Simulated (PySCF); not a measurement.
Ligand exchange on a metal centre used in film growth or etching (Ti CH3-Br). Gas-phase values, no solvent. One relaxed conformer stands for each flexible species; it need not be the lowest.

The HOMO from two functionals at the same geometries (PBE-D3(BJ)/def2-SVP), both in PySCF: PBE-D3(BJ)/def2-TZVP and TPSSh-D3(BJ)/def2-TZVP. 

```json
[
 {"species": "0 of 4 CH3 replaced by Br ([Ti(CH3)4])", "TPSSh-D3(BJ)/def2-TZVP (eV)": "-6.78"},
 {"species": "1 of 4 CH3 replaced by Br", "TPSSh-D3(BJ)/def2-TZVP (eV)": "-7.24"},
 {"species": "2 of 4 CH3 replaced by Br", "TPSSh-D3(BJ)/def2-TZVP (eV)": "-7.67"},
 {"species": "3 of 4 CH3 replaced by Br ([Ti(CH3)(Br)3])", "TPSSh-D3(BJ)/def2-TZVP (eV)": "-7.96"},
 {"species": "4 of 4 CH3 replaced by Br ([Ti(Br)4])", "TPSSh-D3(BJ)/def2-TZVP (eV)": "-8.15"}
]
```

What does PBE-D3(BJ)/def2-TZVP give for each?


- 0 of 4 CH3 replaced by Br ([Ti(CH3)4]): -6.14
- 1 of 4 CH3 replaced by Br: -6.57
- 2 of 4 CH3 replaced by Br: -6.95
- 3 of 4 CH3 replaced by Br ([Ti(CH3)(Br)3]): -7.32
- 4 of 4 CH3 replaced by Br ([Ti(Br)4]): -7.54
Over these rows, drawn at random from the members with no instability flagged (it was tested for open shells, ions and some series alone), PBE minus TPSSh-D3(BJ): mean +0.65 eV, from +0.60 eV to +0.71 eV.
